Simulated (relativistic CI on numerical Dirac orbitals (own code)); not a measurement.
Electric-dipole transitions in Cf⁸¹⁺

Computed by Dirac-Coulomb-Breit CI, separate exchange-only KLI orbitals for each configuration, model QED (radiative potential, 1s self-energy scaled to tabulated hydrogen-like ionisation energies), unscaled Slater integrals (own radial code, finite nucleus).

Configuration list (outside the closed core [Ne]): 3s2 3p5, 3s2 3p4 3d, 3s 3p6, 3s 3p5 3d, 3s 3p4 3d2, 3p6 3d, 3s2 3p3 3d 4p, 3s2 3p4 4s, 3s 3p4 3d 4s, 3s2 3p4 4p, 3p6 4s, 3s2 3p4 4d, 3p6 4p, 3s2 3p4 4f, 3s 3p5 4s, 3s 3p5 4p, 3p5 3d 4p, 3s 3p5 4d, 3s 3p5 4f, 3s2 3p4 5s, 3s2 3p3 4s 4p, 3s2 3p4 5p, 3s2 3p4 5d, 3s2 3p4 5f, 3s2 3p4 5g, 3s 3p4 4s2, 3s 3p5 5s, 3s2 3p4 6s, 3s2 3p3 3d2, 3s2 3p2 3d3, 3s 3p3 3d3, 3s2 3p2 3d2 4s, 3s2 3p2 3d2 4p, 3s2 3p2 3d2 4d, 3p5 3d2, 3p4 3d3, 3p4 3d2 4s, 3p4 3d2 4p, 3p4 3d2 4d, 3s2 3p3 3d 4s, 3s 3p3 3d2 4s, 3s2 3p2 3d 4s2, 3s2 3p2 3d 4s 4p, 3s2 3p2 3d 4s 4d, 3p5 3d 4s, 3p4 3d 4s2, 3p4 3d 4s 4p, 3p4 3d 4s 4d, 3s2 3p3 4s2, 3s 3p3 3d 4s2, 3s2 3p2 4s2 4p, 3s2 3p2 4s2 4d, 3s2 3p3 4p2, 3s2 3p2 3d 4p2, 3s 3p3 3d 4p2, 3s2 3p2 4s 4p2, 3s2 3p2 4p3, 3s2 3p2 4p2 4d. Double excitations out of closed p, d and f shells are left out; levels of such configurations are missing from the list, as are those of other unlisted configurations, and high levels can miss mixing partners. These lack a partner that the ground configuration has and come out too high: 3s2 3p4 4f, 3s 3p5 4p, 3s 3p5 4d, 3s 3p5 4f, 3s2 3p4 5s.

| λ vac (nm) | Lower | Upper | A (s⁻¹) | gf | Branching (%) |
| --- | --- | --- | --- | --- | --- |
| 0.66532 | 3s2 3p3 3d2 2G°_7/2 [15] | 3s2 3p2 3d3 2F_5/2 [169] | 7.20e+13 | 2.87e+00 | 73.0 |
| 0.66844 | 3s2 3p3 3d2 2G°_9/2 [29] | 3s2 3p2 3d3 2F_7/2 [285] | 7.52e+13 | 4.03e+00 | 81.8 |
| 0.66902 | 3s2 3p3 3d2 2H°_11/2 [23] | 3s2 3p2 3d3 2G_9/2 [276] | 7.06e+13 | 4.74e+00 | 94.6 |
| 0.67003 | 3s2 3p4 3d 2F_7/2 [5] | 3s2 3p3 3d2 2D°_5/2 [96] | 7.56e+13 | 3.05e+00 | 83.8 |
| 0.67061 | 3s2 3p3 3d2 4G°_11/2 [34] | 3s2 3p2 3d3 4F_9/2 [388] | 5.50e+13 | 3.71e+00 | 84.4 |
| 0.67099 | 3s2 3p4 3d 2D_3/2 [2] | 3s2 3p3 3d2 4P°_1/2 [94] | 7.83e+13 | 1.06e+00 | 91.8 |
| 0.67196 | 3s2 3p4 3d 4F_9/2 [8] | 3s2 3p3 3d2 4D°_7/2 [152] | 6.70e+13 | 3.63e+00 | 98.4 |
| 0.67270 | 3s2 3p4 3d 4D_5/2 [3] | 3s2 3p3 3d2 4D°_3/2 [95] | 5.75e+13 | 1.56e+00 | 81.6 |
| 0.67325 | 3s2 3p4 3d 2D_3/2 [6] | 3s2 3p3 3d2 2D°_3/2 [98] | 7.41e+13 | 2.01e+00 | 81.5 |
| 0.67359 | 3s2 3p3 3d2 2G°_9/2 [29] | 3s2 3p2 3d3 2G_9/2 [282] | 5.95e+13 | 4.05e+00 | 73.3 |
| 0.67359 | 3s2 3p4 3d 2D_5/2 [12] | 3s2 3p3 3d2 2P°_3/2 [167] | 7.14e+13 | 1.94e+00 | 82.3 |
| 0.67425 | 3s2 3p4 3d 2F_7/2 [7] | 3s2 3p3 3d2 2D°_5/2 [150] | 5.75e+13 | 2.35e+00 | 99.0 |
| 0.67480 | 3s2 3p3 3d2 2H°_11/2 [23] | 3s2 3p2 3d3 2H_11/2 [271] | 7.80e+13 | 6.39e+00 | 87.9 |
| 0.67587 | 3s2 3p5 2P°_3/2 [1] | 3s2 3p4 3d 2P_1/2 [66] | 8.71e+13 | 1.19e+00 | 100.0 |
| 0.67692 | 3s2 3p4 3d 4D_5/2 [3] | 3s2 3p3 3d2 2D°_5/2 [92] | 3.13e+13 | 1.29e+00 | 76.0 |
| 0.67702 | 3s2 3p4 3d 2F_7/2 [5] | 3s2 3p3 3d2 2F°_7/2 [93] | 6.00e+13 | 3.30e+00 | 90.6 |
| 0.67847 | 3s2 3p4 3d 2D_5/2 [12] | 3s2 3p3 3d2 2F°_7/2 [162] | 4.38e+13 | 2.42e+00 | 75.0 |
| 0.67871 | 3s2 3p4 3d 4F_9/2 [8] | 3s2 3p3 3d2 2G°_9/2 [141] | 2.46e+13 | 1.70e+00 | 80.6 |
| 0.68117 | 3s2 3p4 3d 2D_5/2 [10] | 3s2 3p3 3d2 2F°_5/2 [154] | 4.00e+13 | 1.67e+00 | 76.5 |
| 0.68119 | 3s2 3p4 3d 2D_5/2 [10] | 3s2 3p3 3d2 2F°_7/2 [153] | 3.80e+13 | 2.12e+00 | 85.7 |
| 0.68157 | 3s2 3p3 3d2 4G°_11/2 [34] | 3s2 3p2 3d3 4H_13/2 [357] | 3.60e+13 | 3.51e+00 | 96.6 |
| 0.68290 | 3s2 3p5 2P°_3/2 [1] | 3s2 3p4 3d 2P_3/2 [65] | 3.51e+13 | 9.83e-01 | 99.9 |
| 0.68402 | 3s2 3p4 3d 4F_9/2 [8] | 3s2 3p3 3d2 4G°_11/2 [135] | 3.17e+13 | 2.67e+00 | 99.9 |
| 0.68423 | 3s2 3p3 3d2 2G°_7/2 [15] | 3s2 3p2 3d3 2G_7/2 [165] | 5.85e+13 | 3.28e+00 | 99.4 |
| 0.68433 | 3s2 3p4 3d 4F_9/2 [8] | 3s2 3p3 3d2 2G°_9/2 [133] | 2.15e+13 | 1.51e+00 | 99.7 |
| 0.68489 | 3s2 3p4 3d 2F_7/2 [7] | 3s2 3p3 3d2 4F°_9/2 [130] | 2.57e+13 | 1.81e+00 | 91.8 |
| 0.68512 | 3s2 3p5 2P°_3/2 [1] | 3s2 3p4 3d 2D_5/2 [64] | 3.41e+13 | 1.44e+00 | 99.9 |
| 1.7838 | 3s2 3p4 3d 2F_7/2 [5] | 3s2 3p3 3d2 2G°_9/2 [29] | 2.70e+12 | 1.29e+00 | 99.2 |
| 1.7907 | 3s2 3p5 2P°_3/2 [1] | 3s2 3p4 3d 2D_5/2 [12] | 3.08e+12 | 8.88e-01 | 100.0 |
| 1.8000 | 3s2 3p4 3d 4D_5/2 [3] | 3s2 3p3 3d2 2G°_7/2 [26] | 2.32e+12 | 9.03e-01 | 94.3 |

Terms are leading LS components. Brackets give the number of a level in order of energy, since labels repeat. The list gives strong lines, with weight on those to low levels, without lines whose two gauges differ by over a factor of 2.5, among the lowest 400 of 10092 levels, so that lines to higher ones, which can be the strongest, are missing. Levels whose partners in the same complex of configurations lie outside the list can be far off, and so can their lines. Rates are taken at the computed energies, electric ones in the length gauge.

At this charge energies of transitions that change n are usually good to better than 1 %, and those within a shell (Δn = 0) to a few per cent.

LS names give the leading component of a level, which can be under half, so a name can repeat, a term be missing and a line seem to break the LS rules.

Cost: the run behind this took 12 s of wall time on one thread of Arm Neoverse V2. The host was shared with other jobs, which can slow a run.
